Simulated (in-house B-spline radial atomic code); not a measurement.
## Binding energies in neutral dubnium

NIST's tabulated ground configuration is [Rn] 5f14 6d3 7s2; each binding energy is the energy of the ion with one electron taken from that subshell, relaxed, less that of the parent. Method: Dirac-Kohn-Sham PBE0, spherical fractional occupations, Fermi nucleus of rms radius 5.95995 fm. Calculated with a B-spline radial code for spherical atoms. Energies include first-order Breit, QED and recoil terms.

Caution: exact exchange at fractional occupations of open shells leaves self-interaction of up to several eV.

```
subshell  X-ray name  binding energy (eV)   -ε (eV)  relaxation (eV)
      1s           K               161111  161316.4           -852.4
      2s          L1                31820   31838.3           -157.1
   2p1/2          L2              30934.9   30896.4           -215.2
   2p3/2          L3              23396.6   23323.3           -160.8
      3s          M1               8393.8    8390.2            -42.5
   3p1/2          M2               7953.1    7944.7            -47.5
   3p3/2          M3               6160.6    6137.3            -42.1
   3d3/2          M4               5481.9    5443.2            -52.4
   3d5/2          M5               5152.7    5111.0            -51.1
      4s          N1               2319.8    2313.6            -16.4
   4p1/2          N2               2108.4    2101.6            -16.7
   4p3/2          N3               1611.2    1599.0            -16.3
   4d3/2          N4               1281.6    1267.2            -16.8
   4d5/2          N5               1196.3    1180.7            -17.0
   4f5/2          N6                762.4     743.9            -18.6
   4f7/2          N7                738.4     719.3            -18.7
      5s          O1                564.4     559.5             -7.6
   5p1/2          O2                473.4     468.4             -7.4
   5p3/2          O3                339.9     333.0             -7.8
   5d3/2          O4                206.7     199.6             -7.4
   5d5/2          O5                187.2     179.8             -7.6
      6s          P1                91.89     87.64            -4.76
   6p1/2          P2                62.16     58.03            -4.51
   6p3/2          P3                39.21     34.75            -4.53
   5f5/2           -                35.05     28.43            -6.43
   5f7/2           -                31.77     25.04            -6.48
      7s           -                 9.88      7.26            -2.67
      6d           -                 6.21      2.66            -3.52
```

Relaxation = -ε minus the binding energy without Breit, QED and recoil terms. With a density functional, K lines can miss by some tenths of a per cent, more in light atoms.

Emission lines follow as differences of binding energies, with λ = 12398.42 eV·Å / E:

```json
{"line": "K-L3", "holes": "1s → 2p3/2", "energy (eV)": "137714.7", "wavelength (Å)": "0.09003"}
{"line": "K-L2", "holes": "1s → 2p1/2", "energy (eV)": "130176.4", "wavelength (Å)": "0.095243"}
{"line": "K-M3", "holes": "1s → 3p3/2", "energy (eV)": "154950.7", "wavelength (Å)": "0.080015"}
{"line": "L3-M5", "holes": "2p3/2 → 3d5/2", "energy (eV)": "18243.9", "wavelength (Å)": "0.67959"}
{"line": "L2-M4", "holes": "2p1/2 → 3d3/2", "energy (eV)": "25453.0", "wavelength (Å)": "0.48711"}
{"line": "L1-M3", "holes": "2s → 3p3/2", "energy (eV)": "25659.4", "wavelength (Å)": "0.48319"}
{"line": "L3-M1", "holes": "2p3/2 → 3s", "energy (eV)": "15002.8", "wavelength (Å)": "0.82641"}
{"line": "L2-N4", "holes": "2p1/2 → 4d3/2", "energy (eV)": "29653.3", "wavelength (Å)": "0.41811"}
{"line": "M5-N7", "holes": "3d5/2 → 4f7/2", "energy (eV)": "4414.3", "wavelength (Å)": "2.8087"}
{"line": "M4-N6", "holes": "3d3/2 → 4f5/2", "energy (eV)": "4719.5", "wavelength (Å)": "2.6271"}
```

Q: What screening constant σ does Moseley's law, E = (3/4)·13.6057 eV·(Z - σ)², need for K-L3?

A: σ = -11.17.

Moseley's non-relativistic formula needs a falling, then negative, screening constant for heavy elements, because relativity binds the 1s electron more strongly than the formula allows.

Q: What does it cost to remove both a 5d3/2 and a 7s electron?

A: 224.69 eV, which is 8.111 eV more than the two single binding energies together.

Q: What does it cost to remove both a 4f5/2 and a 5s electron?

A: 1352.9 eV, which is 26.02 eV more than the two single binding energies together.

Q: What does it cost to remove both a 3p1/2 and a 5d3/2 electron?

A: 8182.3 eV, which is 22.45 eV more than the two single binding energies together.

Time and hardware: 41 timed runs behind this took 3.5 to 5.4 s of wall time each (median 3.6 s), on one thread (processor not recorded).
